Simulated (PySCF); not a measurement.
Broadened absorption spectrum of C5H6F2O2

Species: C₅H₆F₂O₂.
SMILES: `O=C(F)CCCC(=O)F`

Computed, not measured: TDDFT wB97X-D/def2-SVPD, vertical, gas phase, core orbitals frozen in the response (PySCF 2.14.0, density-fitted response routines). Geometry: GFN2-xTB, one conformer, isolated molecule. Torsions of this conformer, `[O:1]=[C:2]([F:3])[CH2:4][CH2:5][CH2:6][C:7](=[O:8])[F:9]`: O1–C2–C4–C5 -2°, C2–C4–C5–C6 65°, C4–C5–C6–C7 177°, C5–C6–C7–O8 1°.

Computed states:

```json
{"state": "S1", "E (eV)": "6.15", "f": "0.0007"}
{"state": "S2", "E (eV)": "6.19", "f": "0.0005"}
{"state": "S3", "E (eV)": "8.64", "f": "0.0001"}
{"state": "S4", "E (eV)": "8.75", "f": "0.0004"}
{"state": "S5", "E (eV)": "8.93", "f": "0.065"}
{"state": "S6", "E (eV)": "8.99", "f": "0.027"}
{"state": "S7", "E (eV)": "9.03", "f": "0.086"}
{"state": "S8", "E (eV)": "9.10", "f": "0.012"}
```

Each state is given a Gaussian of 0.3 eV full width at half maximum, with ε(max) = 2.175×10⁸ f / Δν̃ (Δν̃ the width in cm⁻¹). The cross-section is σ = 3.8235×10⁻²¹ ε cm², given in Mb (10⁻¹⁸ cm²). The width is an assumption, not a result. The curve ends short of the highest state used, and states not computed would add to its high-energy end.

Question: What does the envelope look like, and where are its maxima?

Answer: 
```tsv
E (eV)	σ (Mb)
5.70	0.00
5.82	0.01
5.94	0.09
6.06	0.30
6.19	0.42
6.31	0.24
6.43	0.06
6.55	0.01
6.67	0.00
6.80	0.00
6.92	0.00
7.04	0.00
7.16	0.00
7.28	0.00
7.40	0.00
7.53	0.00
7.65	0.00
7.77	0.00
7.89	0.00
8.01	0.00
8.13	0.00
8.26	0.00
8.38	0.01
8.50	0.13
```

Maxima: 201 nm (6.17 eV), ε about 110, made up of S1 (58%) and S2 (42%) (ε in L mol⁻¹ cm⁻¹; maxima over ε = 5, shares over 10%). At its high-energy end, 8.50 eV, the curve is still rising (ε about 33, from S3, S4 and S5).

Question: What would ε be at 6.17 eV, the highest of these maxima, with half the width (0.15 eV)?

Answer: About 215 L mol⁻¹ cm⁻¹ against 113, a factor of about 1.9; a lone state at its own centre would give exactly 2.

Question: On this curve, what absorbance would a 10⁻⁵ mol/L sample give at 193 nm over a 1 cm path?

Answer: 193 nm is 6.424 eV, where ε is about 16 L mol⁻¹ cm⁻¹, so A = ε c l ≈ 0.00016 (Beer–Lambert, with the gas-phase spectrum and the assumed width).

Question: Coming from long wavelengths, where does ε first pass 100 L mol⁻¹ cm⁻¹?

Answer: At about 203 nm (6.11 eV), 0.04 eV below S1.

The TDDFT wB97X-D/def2-SVPD run behind this (15 atoms in its input) took 1.9 min of wall time on one thread of Arm Neoverse N1, with a peak memory of 1 GiB. The host was shared, so the time is rough.
